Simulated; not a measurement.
Numerical settings for neutral radium, [Rn] 7s2. Method: Dirac Kohn-Sham, PBE, spin-unpolarised, spherical densities, finite nucleus; Fermi nuclear charge, rms radius 5.7211 fm; computed with a radial shooting solver on a logarithmic mesh with Libxc functionals. The defaults (mesh step 0.008 in ln r, mesh end at 40 bohr or more with all orbitals vanishing there, Anderson mixing 0.5 over 9 steps, residual threshold near 1e-9 with the energy settled to 1e-9 hartree or 1e-11 of itself, here a cap of 51 iterations) give E = -25038.722 hartree and 7s1/2 at -3.279 eV in 15 iterations. Run on one thread of a shared host, so times are rough (Arm Neoverse N1): 0.24 s of CPU time, 0.24 s wall, 15 iterations on 2440 mesh points. Changes against that run (0 stands for a change within the tolerance of the run):

setting                    iterations         converged  E (mhartree)  e(7s1/2) (meV)  CPU (s)
mesh step in ln r 0.08              3                no      diverged               -     0.03
mesh step in ln r 0.05             15               yes        +0.348        +0.00307     0.06
mesh step in ln r 0.12              4                no      diverged               -     0.02
mesh end (bohr) 2                  13  level above zero     +3.75e+04        +2.8e+05     0.16
mesh end (bohr) 1                  14  level above zero     +5.82e+05       +2.27e+06     0.18
residual threshold 1e-13           26               yes             0               0     0.32
residual threshold 0.001            9               yes             0         +0.0962     0.18
mixing 0.05                        21               yes             0               0     0.32
linear mixing, mixing 1            51                no     +4.08e+05       -6.67e+05      2.3
linear mixing, mixing 0.8          47               yes             0               0     0.64
mixing history 20                  20               yes             0               0     0.29
iteration cap 8                     8                no             0         +0.0962     0.14

Settled on a wrong energy, with an occupied level pushed above zero by the early mesh end: mesh end (bohr) 2 (+37.5 hartree); mesh end (bohr) 1 (+582 hartree). Apart from these: no run marked as converged misses the energy by more than 1 mhartree. A mesh that ends early acts as a hard wall.
